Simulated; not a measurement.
C₂H₆GeS, SMILES `C[CH2][Ge][SH]`. Total charge 0; spin multiplicity 1.

| atom | x (Å) | y (Å) | z (Å) |
| --- | --- | --- | --- |
| C1 | -0.9866 | 0.1527 | -0.0086 |
| C2 | 0.2323 | 0.3413 | -0.8873 |
| Ge3 | 2.0835 | -0.1901 | -0.3218 |
| S4 | 1.7391 | -0.9975 | 1.7254 |
| H5 | -1.8970 | 0.5053 | -0.5024 |
| H6 | -1.1459 | -0.9001 | 0.2408 |
| H7 | -0.8979 | 0.7066 | 0.9301 |
| H8 | 0.1091 | -0.1799 | -1.8471 |
| H9 | 0.3551 | 1.3972 | -1.1669 |
| H10 | 0.4084 | -0.8354 | 1.8378 |

(1) List the harmonic frequencies (cm⁻¹, unscaled) at PBE0-D4/def2-TZVP. (Best estimate.)

(2) Is this a minimum?

(3) Give the ideal-gas thermochemistry at 298.15 K and 1 bar (rigid rotor, harmonic oscillator; point group Cs, symmetry number 1).

(4) And at 400, 500, 600, 800 and 1000 K?

Results:

(1) Computed: 79, 178, 240, 294, 375, 389, 499, 583, 663, 931, 968, 1062, 1227, 1254, 1400, 1428, 1493, 1496, 2690, 3010, 3036, 3045, 3098, 3111.

(2) Yes, all 24 modes are real.

(3) Zero-point energy 194.7 kJ/mol; H(298) − E = 214.2 kJ/mol; entropy 340.2 J/(mol·K), of which translation 170.0, rotation 113.7, vibration 56.5; G(298) − E = 112.8 kJ/mol. Modes under 100 cm⁻¹ are hindered rotations or soft bends, so the harmonic entropy is rough.

(4) 
| T (K) | H − E (kJ/mol) | S (J/mol/K) | G − E (kJ/mol) |
| --- | --- | --- | --- |
| 400 | 225.1 | 371.4 | 76.5 |
| 500 | 237.3 | 398.8 | 37.9 |
| 600 | 250.9 | 423.6 | -3.2 |
| 800 | 281.4 | 467.2 | -92.4 |
| 1000 | 315.2 | 504.9 | -189.7 |

Wall times of runs on this molecule (10 atoms): PBE0-D4/def2-TZVP relaxation, 10 s; PBE0-D4/def2-TZVP vibrational analysis, 73 s. They ran on 4 threads of Intel Xeon 6975P-C. The hosts were shared, so the times are rough. The program was a development build.
